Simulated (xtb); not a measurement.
xtb input (GFN2-xTB):

```bash
xtb mol.xyz --gfn 2 --sp --chrg -1 --uhf 0
```
mol.xyz:
```
10

C      1.60391120     0.16073343     0.18610066
C      0.41228043    -0.75592777    -0.11930399
C     -0.88188314    -0.28173727     0.50118615
F     -1.31338605     0.85857434    -0.39198877
H      1.40617566     1.16159398    -0.20643080
H      1.73055133     0.25306476     1.26917995
H      2.54163953    -0.20225055    -0.25993284
H      0.36727516    -0.87762778    -1.22897383
H      0.61502520    -1.75524129     0.29544465
H     -1.64604341    -1.04511844     0.25071497
```

Output:

```
-----------------------------------------------------------
     |                   =====================                   |
     |                           x T B                           |
     |                   =====================                   |
     |                         S. Grimme                         |
     |          Mulliken Center for Theoretical Chemistry        |
     |                    University of Bonn                     |
      -----------------------------------------------------------

   xtb is free software: you can redistribute it and/or modify it under
   the terms of the GNU Lesser General Public License as published by
   the Free Software Foundation, either version 3 of the License, or
   (at your option) any later version.

   xtb is distributed in the hope that it will be useful,
   but WITHOUT ANY WARRANTY; without even the implied warranty of
   MERCHANTABILITY or FITNESS FOR A PARTICULAR PURPOSE.  See the
   GNU Lesser General Public License for more details.

   Cite this work as:
   * C. Bannwarth, E. Caldeweyher, S. Ehlert, A. Hansen, P. Pracht,
     J. Seibert, S. Spicher, S. Grimme, WIREs Comput. Mol. Sci., 2020, 11,
     e01493. DOI: 10.1002/wcms.1493

   for GFN2-xTB:
   * C. Bannwarth, S. Ehlert and S. Grimme., J. Chem. Theory Comput., 2019,
     15, 1652-1671. DOI: 10.1021/acs.jctc.8b01176
   for GFN1-xTB:
   * S. Grimme, C. Bannwarth, P. Shushkov, J. Chem. Theory Comput., 2017,
     13, 1989-2009. DOI: 10.1021/acs.jctc.7b00118
   for GFN0-xTB:
   * P. Pracht, E. Caldeweyher, S. Ehlert, S. Grimme, ChemRxiv, 2019, preprint.
     DOI: 10.26434/chemrxiv.8326202.v1
   for GFN-FF:
   * S. Spicher and S. Grimme, Angew. Chem. Int. Ed., 2020, 59, 15665-15673.
     DOI: 10.1002/anie.202004239

   for ALPB and GBSA implicit solvation:
   * S. Ehlert, M. Stahn, S. Spicher, S. Grimme, J. Chem. Theory Comput.,
     2021, 17, 4250-4261. DOI: 10.1021/acs.jctc.1c00471

   for ddCOSMO and CPCM-X implicit solvation:
   * M. Stahn, S. Ehlert, S. Grimme, J. Phys. Chem. A,
     2023, XX, XXXX-XXXX. DOI: 10.1021/acs.jpca.3c04382

   for DFT-D4:
   * E. Caldeweyher, C. Bannwarth and S. Grimme, J. Chem. Phys., 2017,
     147, 034112. DOI: 10.1063/1.4993215
   * E. Caldeweyher, S. Ehlert, A. Hansen, H. Neugebauer, S. Spicher,
     C. Bannwarth and S. Grimme, J. Chem. Phys., 2019, 150, 154122.
     DOI: 10.1063/1.5090222
   * E. Caldeweyher, J.-M. Mewes, S. Ehlert and S. Grimme, Phys. Chem. Chem. Phys.
     2020, 22, 8499-8512. DOI: 10.1039/D0CP00502A

   for sTDA-xTB:
   * S. Grimme and C. Bannwarth, J. Chem. Phys., 2016, 145, 054103.
     DOI: 10.1063/1.4959605

   in the mass-spec context:
   * V. Asgeirsson, C. Bauer and S. Grimme, Chem. Sci., 2017, 8, 4879.
[...]

         :::::::::::::::::::::::::::::::::::::::::::::::::::::
         ::                     SUMMARY                     ::
         :::::::::::::::::::::::::::::::::::::::::::::::::::::
         :: total energy             -14.320885507962 Eh    ::
         :: gradient norm              0.024338233295 Eh/a0 ::
         :: HOMO-LUMO gap              7.349788950557 eV    ::
         ::.................................................::
         :: SCC energy               -14.443645135060 Eh    ::
         :: -> isotropic ES            0.159321374488 Eh    ::
         :: -> anisotropic ES          0.003221893787 Eh    ::
         :: -> anisotropic XC          0.002664014503 Eh    ::
         :: -> dispersion             -0.005004506371 Eh    ::
         :: repulsion energy           0.122759627098 Eh    ::
         :: add. restraining           0.000000000000 Eh    ::
         :: total charge              -1.000000000000 e     ::
         :::::::::::::::::::::::::::::::::::::::::::::::::::::

           -------------------------------------------------
          |                Property Printout                |
           -------------------------------------------------

    * Orbital Energies and Occupations

         #    Occupation            Energy/Eh            Energy/eV
      -------------------------------------------------------------
         1        2.0000           -0.4910544             -13.3623
         2        2.0000           -0.4190772             -11.4037
         3        2.0000           -0.3728311             -10.1453
         4        2.0000           -0.3184120              -8.6644
         5        2.0000           -0.3112647              -8.4699
         6        2.0000           -0.2929777              -7.9723
         7        2.0000           -0.2657616              -7.2317
         8        2.0000           -0.2523777              -6.8675
         9        2.0000           -0.2177706              -5.9258
        10        2.0000           -0.2133574              -5.8057
        11        2.0000           -0.1909270              -5.1954
        12        2.0000           -0.1671499              -4.5484
        13        2.0000           -0.0585107              -1.5922 (HOMO)
        14                          0.2115891               5.7576 (LUMO)
        15                          0.2953365               8.0365
Note: The following floating-point exceptions are signalling: IEEE_UNDERFLOW_FLAG IEEE_DENORMAL
normal termination of xtb
        16                          0.3340774               9.0907
        17                          0.3348678               9.1122
        18                          0.3474700               9.4551
        19                          0.3696567              10.0589
        20                          0.4413388              12.0094
        21                          0.4647835              12.6474
        22                          0.4697815              12.7834
      -------------------------------------------------------------
                  HL-Gap            0.2700998 Eh            7.3498 eV
             Fermi-level            0.0765392 Eh            2.0827 eV

     #   Z          covCN         q      C6AA      α(0)
     1   6 C        3.747    -0.074    21.986     6.688
     2   6 C        3.795    -0.006    20.690     6.477
     3   6 C        2.665    -0.187    32.883     9.383
     4   9 F        0.766    -0.460    14.306     4.468
     5   1 H        0.924     0.014     2.834     2.633
     6   1 H        0.924    -0.001     3.076     2.743
     7   1 H        0.923    -0.036     3.764     3.034
     8   1 H        0.920    -0.062     4.389     3.277
     9   1 H        0.923    -0.058     4.296     3.242
    10   1 H        0.922    -0.130     6.722     4.055

 Mol. C6AA /au·bohr⁶  :        945.351420
 Mol. C8AA /au·bohr⁸  :      18978.624167
 Mol. α(0) /au        :         45.997553

Wiberg/Mayer (AO) data.
largest (>0.10) Wiberg bond orders for each atom

 ---------------------------------------------------------------------------
     #   Z sym  total        # sym  WBO       # sym  WBO       # sym  WBO
 ---------------------------------------------------------------------------
     1   6 C    3.990 --     2 C    1.004     6 H    0.990     5 H    0.990
                             7 H    0.987
     2   6 C    3.948 --     1 C    1.004     3 C    1.000     9 H    0.975
                             8 H    0.959
     3   6 C    2.785 --     2 C    1.000    10 H    0.962     4 F    0.778
     4   9 F    0.804 --     3 C    0.778
     5   1 H    1.000 --     1 C    0.990
     6   1 H    1.000 --     1 C    0.990
     7   1 H    0.999 --     1 C    0.987
     8   1 H    0.996 --     2 C    0.959
     9   1 H    0.997 --     2 C    0.975
    10   1 H    0.983 --     3 C    0.962
 ---------------------------------------------------------------------------

Topologies differ in total number of bonds
Writing topology from bond orders to xtbtopo.mol

molecular dipole:
                 x           y           z       tot (Debye)
 q only:        1.377      -0.067       0.198
   full:        1.599      -0.365      -0.376       4.278
molecular quadrupole (traceless):
                xx          xy          yy          xz          yz          zz
 q only:       -4.465       1.901       0.945      -0.470       0.914       3.520
  q+dip:       -3.753       2.637       1.456       0.632       1.722       2.297
   full:       -3.574       2.543       1.752       0.723       1.219       1.822

           -------------------------------------------------
          | TOTAL ENERGY              -14.320885507962 Eh   |
          | GRADIENT NORM               0.024338233295 Eh/α |
          | HOMO-LUMO GAP               7.349788950557 eV   |
           -------------------------------------------------

------------------------------------------------------------------------
------------------------------------------------------------------------
 total:
 SCF:
```
